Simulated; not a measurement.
Consider the ligand exchange at the Al–F bond: `C=[CH][AlH][F]` + HCl → `C=[CH][AlH][Cl]` + H–F.

Gas-phase electronic energies from the program, PBE0-D4/def2-TZVP geometries. CCSD(T)/CBS is the MP2 limit (def2-TZVPP, def2-QZVPP) plus CCSD(T) − MP2 in def2-TZVPP, frozen cores. This one scheme is used for every species. Functionals use def2-TZVPP. HSE06 is defined as in plane-wave codes. Each species was taken in one conformer, which may not be the lowest.

Q: Is it downhill or uphill in electronic energy at CCSD(T)/CBS, and by how much? (An estimate is asked.)

A: Computed: Uphill: ΔE = +19.2 kJ/mol.

Q: What do these levels give: HSE06-D4, ωB97X-V, B2PLYP, BLYP, r2SCANh, CAM-B3LYP, HF/def2-SVP, CCSD/def2-TZVPP, CCSD(T)/def2-TZVPP, HF/def2-QZVPP, MP2/def2-QZVPP, MP2/CBS(def2)? (Best estimate.)

A: The calculation gave: HSE06-D4 14.3, ωB97X-V 22.6, B2PLYP 26.6, BLYP 33.6, r2SCANh 20.8, CAM-B3LYP 31.5, HF/def2-SVP 19.4, CCSD/def2-TZVPP 23.6, CCSD(T)/def2-TZVPP 22.4, HF/def2-QZVPP 25.9, MP2/def2-QZVPP 18.1, MP2/CBS(def2) 16.0 kJ/mol.

Largest T1 diagnostic among the species: 0.012.

From r2SCAN to r2SCAN0 (25 % exact exchange), in def2-TZVPP and without D4, ΔE moves by −3.4 kJ/mol. At CCSD(T), def2-SVP lies +7.1 kJ/mol from the extrapolated value and def2-TZVPP +3.2 kJ/mol. The D4 term adds −5.3 kJ/mol with B3LYP and −2.9 kJ/mol with PBE0; it sums over pairs of atoms, weighted by their polarisabilities, and B3LYP, whose exchange is more repulsive, gets the larger term.

B3LYP here is the variant with VWN-RPA as its local correlation; programs differ in this.

Wall-clock times of runs on species here (2 to 8 atoms): CCSD(T)/def2-QZVPP single point (2 runs), 0.75 to 0.95 s each; CCSD(T)/def2-SVP single point (4 runs), 0.1 to 2.5 s each; wB97X-V/def2-TZVPP single point (4 runs), 0.4 to 8.5 s each; PBE0-D4/def2-TZVP relaxation (4 runs), 0.65 to 25 s each; CCSD(T)/def2-TZVPP single point (4 runs), 0.25 to 41 s each; PBE0-D4/def2-TZVP vibrational analysis (4 runs), 1.2 s to 2.1 min each. They ran on 2 threads (processor not recorded). The program was a development build.
